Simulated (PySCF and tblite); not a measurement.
The numbers below are computed, except where a source is named.
System: C5H8OS, numbered as in [CH3:1][C:2](=[O:3])/[CH:4]=[C:5](/[CH3:6])[SH:7].

Motion: rotation about the C5–S7 bond (torsion C4–C5–S7–H from 0° to 180°, rising). GFN2-xTB gives an electronic barrier of 13.0 kcal/mol and a reaction energy of 3.3 kcal/mol.

Q: What does PBE0/pcSseg-1 + D3(BJ), IEF-PCM chloroform give on GFN2-xTB geometries?

A: A barrier of 12.5 kcal/mol, 0.6 below the tight-binding barrier (from unrounded values), a reaction energy of 4.3 kcal/mol and, with GFN2-xTB thermal terms, ΔG‡(298 K) = 11.5 kcal/mol and k = 4.5×10⁴ s⁻¹ (2 equivalent paths).

Programs: tblite and PySCF.

The calculation behind this (15 atoms in its input) took 68 s of wall time on one thread of Arm Neoverse V1, with a peak memory of 0.87 GiB. The host was shared with other jobs.
